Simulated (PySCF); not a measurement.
**Name the molecule from its bond curve**

A diatomic of charge 0 contains Th. Its triplet curve at PBE0 in a double-zeta basis (spin-free X2C with a Gaussian nucleus, PySCF), in eV from the separated fragments:

R (Å), E (eV) and a bar:
```
    1.700     -3.441 ##########################
    1.779     -4.407 ############
    1.858     -4.947 ####
    1.918     -5.141 #
    1.977     -5.194 
    2.036     -5.136 #
    2.115     -4.929 ####
    2.214     -4.522 ##########
    2.333     -3.922 ###################
    2.491     -3.149 ##############################
```

The fit gives ωe = 871 cm⁻¹ and the rotational constant Bₑ = 0.3794 cm⁻¹.

Which atom is the partner?

The minimum lies at 1.973 Å, so the reduced mass is 16.8576 u Å² cm⁻¹/(Bₑ·Re²) = 11.41 u. With Th at 232.04 u the partner weighs about 12.0 u: C. The molecule is ThC.

These are scalar-relativistic numbers at best; spin–orbit coupling would shift them, the dissociation energy most. With d or f electrons several states lie close, and the lowest PBE0 determinant need not be the measured ground state.
